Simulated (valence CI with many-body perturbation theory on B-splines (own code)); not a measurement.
**Hyperfine factors and g values of Am XLVII**

Computed by valence CI with perturbative core correlation (CI+MBPT): three valence electrons over a frozen Dirac-Fock core [Kr] 4d10, radial functions for each j: 8 s, 8 p, 9 d, 9 f, 6 g, 3 h, 2 i, with the one-electron correlation potential Σ1 (screened to all orders), the two-electron term Σ2, the three-electron term Σ3, Breit, model QED; selected single and double excitations, second order for the rest, scaled by the run's own slope (own B-spline code, finite nucleus).

The last digits are not significant, and no measured levels were compared; by estimate large intervals hold to a few tenths of a per cent, small ones and those within an open d or f shell to about a per cent. Core correlation moves these levels by up to 6500 cm⁻¹, and in measured spectra 5 to 20 % of such shifts remained as error; rates that hang on mixing are uncertain with them. Only levels of the ground parity were solved; by the run's estimate the other parity begins above the list, which can be wrong where configurations are misplaced.

A/g_I is the dipole constant over the nuclear g factor μ/I (μ in nuclear magnetons, uniformly magnetised nucleus), B/Q the quadrupole constant per barn. Both hold the static response of the core; the bare values leave it out. Large factors of s and p1/2 electrons are usually good to 5 to 10 %; those of open d and f shells near neutrality can be off by tens of per cent, and small factors of p3/2, d and f electrons come from cancelling terms and can be off by a factor of two or in sign, in half-filled shells by more. B is blank for J = 1/2, where it vanishes, and for nearly pure S terms. Energies count from the lowest level.

Levels are named by their leading jj configuration (3d3/2^4 stands for four electrons in 3d with j = 3/2), which in mixed levels can hold well under half, so a name can repeat and another be missing. Letters in brackets count levels of one name in rising energy.

```csv
Level,E (cm⁻¹),g,A/g_I (MHz),A/g_I bare,B/Q (MHz/b),B/Q bare
(4f5/2^3) J=9/2,0,0.806,14700,14300,2000,1850
(4f5/2^3) J=3/2,60839,0.786,14900,14500,-1030,-946
(4f5/2^3) J=5/2,99268,0.793,14700,14300,1590,1480
(4f5/2^2 4f7/2) J=11/2 [a],126520,0.975,10900,11100,5010,4520
(4f5/2^2 4f7/2) J=9/2 [a],159350,0.994,10900,11200,-4900,-4510
(4f5/2^2 4f7/2) J=13/2,178480,1.011,10500,10800,15000,13600
(4f5/2^2 4f7/2) J=5/2 [a],181590,0.986,10300,10500,-9810,-9010
(4f5/2^2 4f7/2) J=3/2 [a],183750,1.290,4550,5640,-5230,-4880
(4f5/2^2 4f7/2) J=7/2 [a],184930,0.993,10800,11100,-11200,-10200
(4f5/2^2 4f7/2) J=15/2,208000,1.031,10300,10700,25800,23400
(4f5/2^2 4f7/2) J=7/2 [b],211310,1.060,8730,9080,5350,4810
(4f5/2^2 4f7/2) J=1/2,230990,0.246,30700,29300,,
(4f5/2^2 4f7/2) J=5/2 [b],231920,1.100,8730,9300,10300,9450
(4f5/2^2 4f7/2) J=3/2 [b],232180,1.050,10000,10500,3600,3360
(4f5/2^2 4f7/2) J=11/2 [b],233440,1.043,9630,10000,9920,8870
(4f5/2^2 4f7/2) J=9/2 [b],251340,1.084,8720,9200,10500,9460
(4f5/2 4f7/2^2) J=13/2 [a],281110,1.035,9090,9350,12200,11100
(4f5/2 4f7/2^2) J=9/2 [a],311090,1.071,9070,9520,-7320,-6640
(4f5/2 4f7/2^2) J=15/2,317950,1.073,8710,9130,20300,18400
(4f5/2 4f7/2^2) J=7/2 [a],318150,1.088,7910,8320,-6990,-6410
(4f5/2 4f7/2^2) J=11/2 [a],321120,1.084,8040,8450,2510,2160
(4f5/2 4f7/2^2) J=3/2 [a],330420,1.270,3100,3930,-1890,-1670
(4f5/2^2 4f7/2) J=7/2 [c],338990,1.256,5690,6730,18000,16400
(4f5/2 4f7/2^2) J=5/2 [a],348290,1.172,6380,7060,-11500,-10500
(4f5/2 4f7/2^2) J=9/2 [b],352600,1.079,7800,8160,8120,7380
(4f5/2 4f7/2^2) J=11/2 [b],363980,1.095,8590,9120,3060,2750
(4f5/2 4f7/2^2) J=1/2,364340,0.403,24800,23400,,
(4f5/2 4f7/2^2) J=13/2 [b],371370,1.052,9320,9710,13800,12600
(4f5/2 4f7/2^2) J=17/2,378810,1.052,9140,9500,37000,33700
(4f5/2 4f7/2^2) J=3/2 [b],381670,1.002,10400,10600,9620,8710
(4f5/2 4f7/2^2) J=5/2 [b],393920,0.984,11500,11800,-715,-572
(4f5/2 4f7/2^2) J=7/2 [b],422040,1.096,5920,6150,27600,25200
(4f5/2 4f7/2^2) J=9/2 [c],429310,1.093,8710,9240,4260,3940
(4f7/2^3) J=15/2,447600,1.084,7600,7950,18200,16600
(4f5/2 4f7/2^2) J=7/2 [c],449060,1.069,9760,10300,6790,6210
(4f7/2^3) J=9/2,475930,1.098,7700,8150,-4520,-4040
(4f7/2^3) J=11/2,495110,1.113,7310,7780,3510,3210
(4f7/2^3) J=3/2,496320,1.094,7410,7790,-11600,-10500
(4f5/2 4f7/2^2) J=5/2 [c],501980,1.077,9850,10400,19200,17400
(4f7/2^3) J=5/2,590040,0.927,10900,10800,23900,21700
```

Run time: the calculation behind this took 1.8 min on one thread of Intel Xeon at 2.3 GHz. The host was shared, so the time is rough.
